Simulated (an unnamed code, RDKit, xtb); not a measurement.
Molecule: (2S)-1,1-difluoropropan-2-ol, C3H6F2O, charge 0, multiplicity 1. SMILES: C[C@H](O)C(F)F

Atoms: C1, C2, O3, C4, F5, F6, H7, H8, H9, H10, H11, H12. Bonds: C1-C2, C1-H7, C1-H8, C1-H9, C2-O3, C2-C4, C2-H10, O3-H11, C4-F5, C4-F6, C4-H12.

Optimised bond lengths (Å) and angles (degrees) at several levels: MMFF94 with RDKit; UFF with RDKit; GFN1-xTB with xtb; GFN2-xTB with xtb; B3LYP-D3(BJ)/def2-TZVP with the unnamed code.

| coordinate | MMFF94 | UFF | GFN1-xTB | GFN2-xTB | B3LYP-D3(BJ)/def2-TZVP |
|---|---|---|---|---|---|
| C1-C2 | 1.522 | 1.532 | 1.532 | 1.528 | 1.523 |
| C1-H7 | 1.094 | 1.111 | 1.089 | 1.086 | 1.092 |
| C1-H8 | 1.096 | 1.111 | 1.089 | 1.087 | 1.090 |
| C2-O3 | 1.433 | 1.404 | 1.406 | 1.404 | 1.416 |
| C2-C4 | 1.535 | 1.531 | 1.534 | 1.535 | 1.520 |
| C2-H10 | 1.095 | 1.115 | 1.106 | 1.104 | 1.099 |
| O3-H11 | 0.972 | 0.993 | 0.965 | 0.963 | 0.963 |
| C4-F5 | 1.357 | 1.383 | 1.347 | 1.350 | 1.363 |
| C2-C1-H7 | 111.3 | 110.3 | 110.5 | 110.6 | 111.3 |
| C2-C1-H8 | 110.9 | 110.6 | 109.5 | 109.6 | 110.2 |
